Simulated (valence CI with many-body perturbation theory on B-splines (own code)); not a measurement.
**Energy levels of Lv³⁴⁺**

Calculated by relativistic CI+MBPT: four valence electrons over a frozen Dirac-Fock core [Xe] 4f14 5d10, radial functions for each j: 7 s, 7 p, 7 d, 7 f, 4 g, 2 h, with the one-electron correlation potential Σ1, the two-electron term Σ2, the three-electron term Σ3, Breit, model QED; selected CI, second order for the rest, scaled by the run's own slope (own B-spline code, finite nucleus).

The last digits are not significant, and no measured levels were compared; by estimate large intervals hold to a few tenths of a per cent, small ones and those within an open d or f shell to about a per cent. The start configuration was taken from a lighter ion of the sequence.

Levels 181 to 193 of 193, with energies above the lowest level, (5f5/2^4) J=4. "Leading %" is the weight of the configuration and term that name the level; weights of strongly mixed levels are sums over their largest components and can fall short. In the jj column 3d3/2^4 stands for four electrons in 3d with j = 3/2. Lifetimes count E1, E2, E3, M1 and M2 decay at the calculated energies, and are blank where another channel may lead or the interval is too uncertain; long ones can be off by a factor of two.

| No. | Configuration | Term | J | E (cm⁻¹) | Leading % | Leading jj | Lifetime |
| --- | --- | --- | --- | --- | --- | --- | --- |
| 181 | 5f³6s | ³D° | 3 | 447280 | 42 | 5f5/2 5f7/2^2 6s (69 %) | 309 ns |
| 182 | 5f²6s² | ³F | 3 | 447680 | 96 | 5f5/2 5f7/2 6s^2 (96 %) | 943 ns |
| 183 | 5f³6s | ³F° | 2 | 448410 | 59 | 5f5/2 5f7/2^2 6s (82 %) | 423 ns |
| 184 | 5f²6s² | ¹G | 4 | 448540 | 38 | 5f5/2 5f7/2 6s^2 (90 %) | 564 ns |
| 185 | 5f⁴ | ¹D | 2 | 449430 | 41 | 5f7/2^4 (67 %) | 3.09 μs |
| 186 | 5f³6s | ³H° | 6 | 451820 | 53 | 5f7/2^3 6s (94 %) | 710 ns |
| 187 | 5f³6s | ¹G° | 4 | 454730 | 32 | 5f7/2^3 6s (96 %) | 453 ns |
| 188 | 5f³6s | ³P° | 2 | 458350 | 34 | 5f7/2^3 6s (95 %) | 523 ns |
| 189 | 5f³6s | ³D° | 1 | 462450 | 41 | 5f7/2^3 6s (98 %) | 594 ns |
| 190 | 5f³6s | ³G° | 5 | 466290 | 37 | 5f7/2^3 6s (96 %) | 361 ns |
| 191 | 5f²6s² | ¹I | 6 | 470950 | 64 | 5f5/2 5f7/2 6s^2 (91 %) | 880 ns |
| 192 | 5f²6s² | ³P | 2 | 472500 | 48 | 5f5/2 5f7/2 6s^2 (86 %) | 325 ns |
| 193 | 5f²6s² | ³P | 1 | 482850 | 97 | 5f5/2 5f7/2 6s^2 (97 %) | 283 ns |

Where two levels of one J and parity lie close, their mixing, g and order are uncertain.

Run time: the run behind this took 3.5 min on one thread of Intel Xeon at 2.3 GHz. The host was shared with other jobs.
